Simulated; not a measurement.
A set of 12 reactions (ligand exchange), with CCSD(T)/CBS values in kJ/mol:

```csv
reaction,ΔE
`BC1=C(S)C1` + `O[SiH2]S[SiH3]` → `BO[SiH2]S[SiH3]` + `SC1=CC1`,-77.6
`F[BH][AlH2]` + CH₃NH₂ → `CN[BH][AlH2]` + H–F,-28.7
`BC(=C)CI` + `O[Si](O)(O)O` → `BO[Si](O)(O)O` + `C=CCI`,-105.1
`F[Si](F)(F)[SiH3]` + CH₃SH → `CS[Si](F)(F)F` + SiH₄,-66.8
`[CH3][Ga]([CH3])[O][SiH3]` + `NC(O)O` → `NC(O)O[SiH3]` + `[CH3][Ga]([CH3])[OH]`,22.7
`CS[Si]S` + NH₃ → `N[Si]S` + CH₃SH,1.9
`BC(F)Br` + `[SiH3]C[AsH2]` → `B[AsH]C[SiH3]` + `FCBr`,-2.0
`O[SiH2][O][GeH2][OH]` + H₂S → `[OH][GeH2][SH]` + `O[SiH2]O`,1.4
`C[Se]B(Cl)Cl` + `[SiH3][SeH]` → `C[Se][Se][SiH3]` + `ClBCl`,53.5
`BN[SiH2]OC` + `CC(N)=O` → `BNC(C)=O` + `CO[SiH2]N`,14.7
`CC(C)(C)[NH][In]([F])[F]` + CH₃OH → `C[O][In]([F])[F]` + `CC(C)(C)N`,11.4
`B[SiH](Cl)Br` + `O[SiH3]` → `B[SiH](Cl)O[SiH3]` + HBr,-23.7
```

Program: an electronic-structure code. Geometries: PBE0-D4/def2-TZVP. ΔE: electronic, gas phase. CCSD(T)/CBS adds triple-zeta CCSD(T) − MP2 to the extrapolated MP2 energy (def2 sets, frozen cores). Small cases extrapolate CCSD(T) itself. DFT in def2-TZVPP. B3LYP here is the variant with VWN-RPA as its local correlation; programs differ in this. def2 core potentials past Kr. For As, Br, Ga, Ge, I, In, Se outer-core shells are correlated without core-valence functions, which leaves a few kJ/mol of doubt a bond. Scalar relativity is left out up to krypton. One conformer a species, not always the lowest. Close contacts that the SMILES don't draw, and that count in the energies: Br···B 2.28 Å in `BC(F)Br`; Br···B 2.50 Å in `B[SiH](Cl)Br`.

Task: Give the mean, mean absolute and largest difference (level minus CCSD(T)/CBS, kJ/mol) for: PBE-D4, r2SCAN-D4, B3LYP-D4, ωB97X-V, B2PLYP, PBE, PBE0, B3LYP, HF/def2-TZVPP, CCSD/def2-TZVPP, CCSD(T)/def2-TZVPP, HF/def2-QZVPP, MP2/def2-QZVPP, HF/CBS(def2). (Estimate.)

Result: the program gave:
```
             level  mean  mean absolute  largest
            PBE-D4   5.0            9.3     26.2
         r2SCAN-D4   2.7            5.7     14.4
          B3LYP-D4  -0.1            4.4     -9.6
           ωB97X-V  -0.7            3.7     11.3
            B2PLYP  -0.3            4.3     -9.7
               PBE   4.9           10.3     27.8
              PBE0   3.0            6.7     17.0
             B3LYP  -0.3            7.4     15.3
     HF/def2-TZVPP  -6.6           15.6    -42.7
   CCSD/def2-TZVPP  -1.3            4.1    -12.1
CCSD(T)/def2-TZVPP   0.1            1.8     -4.6
     HF/def2-QZVPP  -7.1           16.6    -45.3
    MP2/def2-QZVPP   0.7            3.0     -8.2
      HF/CBS(def2)  -7.2           16.7    -45.7
```

The largest T1 diagnostic in the set is 0.017, for `C[O][In]([F])[F]` (customary mark 0.02).

CCSD(T)/CBS is a level of theory with its own doubt, and the functionals carry their triple-zeta basis error, so these figures describe this set and don't rank the functionals.

Wall-clock times of runs on species here (2 to 18 atoms): PBE-D4/def2-TZVPP single point (47 runs), 0.2 to 4.9 s each on 2 to 4 threads, plus one NVIDIA H100 GPU for 2 of the runs; B3LYP-D4/def2-TZVPP single point (47 runs), 0.25 to 11 s each on 2 to 4 threads, plus one NVIDIA H100 GPU for 2 of the runs; MP2/def2-QZVPP single point (34 runs), 4.3 to 45 s each on 2 to 4 threads, plus one NVIDIA H100 GPU for 3 of the runs; PBE0-D4/def2-TZVP vibrational analysis (35 runs), 1.2 s to 5.1 min each on 2 to 4 threads, plus one NVIDIA H100 GPU for one of the runs. They ran on various AMD EPYC, Arm Neoverse and Intel Xeon processors (where recorded). Some hosts and some GPUs were shared with other jobs. The program was a development build.
